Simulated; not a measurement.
PBE exchange is replaced step by step with exact exchange (0 % is PBE, 25 % PBE0; no dispersion term), basis def2-SVP. System: Al(py)Cl3 (C₅H₅AlCl₃N). Charge 0, multiplicity 1. Geometry: PBE-D4/def2-SVP.

Geometry of the singlet:

| atom | x (Å) | y (Å) | z (Å) |
| --- | --- | --- | --- |
| Al1 | 2.269 | -0.734 | -0.899 |
| N2 | 0.502 | -0.106 | -0.170 |
| C3 | -0.307 | 0.677 | -0.921 |
| C4 | -1.579 | 1.051 | -0.481 |
| C5 | -2.022 | 0.605 | 0.773 |
| C6 | -1.172 | -0.196 | 1.550 |
| C7 | 0.087 | -0.531 | 1.046 |
| H8 | 0.112 | 1.003 | -1.885 |
| H9 | -2.208 | 1.688 | -1.118 |
| H10 | -3.019 | 0.884 | 1.144 |
| H11 | -1.475 | -0.561 | 2.541 |
| H12 | 0.812 | -1.139 | 1.609 |
| Cl13 | 2.794 | 0.855 | -2.232 |
| Cl14 | 1.766 | -2.579 | -1.841 |
| Cl15 | 3.440 | -0.918 | 0.882 |

```json
{"exact exchange (%)": "0", "HOMO (eV)": "-6.61", "LUMO (eV)": "-3.46", "gap (eV)": "3.15"}
{"exact exchange (%)": "5", "HOMO (eV)": "-6.90", "LUMO (eV)": "-3.29", "gap (eV)": "3.60"}
{"exact exchange (%)": "10", "HOMO (eV)": "-7.19", "LUMO (eV)": "-3.13", "gap (eV)": "4.06"}
{"exact exchange (%)": "25", "HOMO (eV)": "-8.06", "LUMO (eV)": "-2.62", "gap (eV)": "5.44"}
{"exact exchange (%)": "35", "HOMO (eV)": "-8.65", "LUMO (eV)": "-2.29", "gap (eV)": "6.36"}
{"exact exchange (%)": "50", "HOMO (eV)": "-9.54", "LUMO (eV)": "-1.79", "gap (eV)": "7.75"}
```

Problem. Estimate the row for 15 %.

Solution. 
```tsv
exact exchange (%)	HOMO (eV)	LUMO (eV)	gap (eV)
15	-7.48	-2.96	4.52
```

Time and hardware: 7 timed runs behind this (inputs of 15 atoms) took 3.7 to 7.5 s of wall time each (median 6 s), on 2 threads of AMD EPYC 7R13. Among them: PBE-D4/def2-SVP single point, 3.7 s. Launch command: `dft run in.yaml --threads 2 --pin off --events-out ev --progress --plain --max-ram 32768MiB --backend cpu`. The hosts were shared, and the program was a development build.
